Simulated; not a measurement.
trans-Zr(THF)2Cl4 (C8H16Cl4O2Zr). Total charge 0; singlet. Geometry PBE-D4/def2-SVP, basis def2-TZVP.

```xyz
31

C     2.680   -1.351   -0.661
C     4.187   -1.143   -0.574
C     4.363   -0.524    0.820
C     3.171    0.420    0.912
C    -3.195    0.089    1.025
C    -4.225   -0.332   -0.030
C    -4.007    0.657   -1.210
C    -2.882    1.582   -0.736
Cl   -0.550   -2.089    0.438
Cl    0.603    2.622   -0.033
Cl   -0.166    0.065   -2.213
Cl    0.075    0.485    2.642
O     2.118   -0.261    0.150
O    -2.173    0.791    0.260
Zr   -0.013    0.288    0.222
H     2.247   -1.254   -1.676
H     2.334   -2.303   -0.207
H     4.741   -2.093   -0.704
H     4.528   -0.437   -1.360
H     4.296   -1.306    1.604
H     5.325    0.009    0.945
H     2.776    0.581    1.934
H     3.348    1.403    0.428
H    -3.601    0.807    1.769
H    -2.694   -0.746    1.547
H    -4.027   -1.372   -0.355
H    -5.252   -0.293    0.381
H    -3.683    0.112   -2.117
H    -4.918    1.233   -1.463
H    -2.149    1.863   -1.513
H    -3.255    2.496   -0.225
```

| run | HOMO (eV) | LUMO (eV) |
| --- | --- | --- |
| A | -6.53 | -2.51 |
| B | -7.24 | -2.00 |
| C | -7.53 | -1.81 |
| D | -6.19 | -2.59 |

In the def2 sets Zr takes a core potential; there is no spin–orbit coupling. B3LYP takes the VWN-RPA correlation. Single mean-field runs in def2-TZVP are fitted with def2-universal-jkfit. Another isomer (singlet) lies 0.11 eV lower at PBE0-D4/def2-TZVP; other spin states weren't run for this one.

Question: The runs used B3LYP, PBE, PBE0, r2SCAN. Estimate which is which.

Answer: A r2SCAN (0 % exact exchange); B B3LYP (20 % exact exchange); C PBE0 (25 % exact exchange); D PBE (0 % exact exchange). Exact exchange lowers occupied and raises empty levels; among semilocal functionals meta-GGAs tend to open the gap a little, and such runs are hard to tell apart. The gap grows from 3.60 eV (PBE) to 5.72 eV (PBE0).

Cost: 4 timed runs behind this (inputs of 31 atoms) took 6.5 to 8.5 s of wall time each, on one NVIDIA H100 GPU, with 2 threads of AMD EPYC 7R13. For example: PBE0-D4/def2-TZVP single point, 6.5 s; PBE-D4/def2-TZVP single point, 8 s. Launch command: `dft run in.yaml --threads 2 --pin off --events-out ev --progress --plain --max-ram 22528MiB --backend cuda --devices 0, --max-vram 18GiB`. This isn't a like-for-like benchmark. The hosts and some GPUs were shared, and the program was a development build.
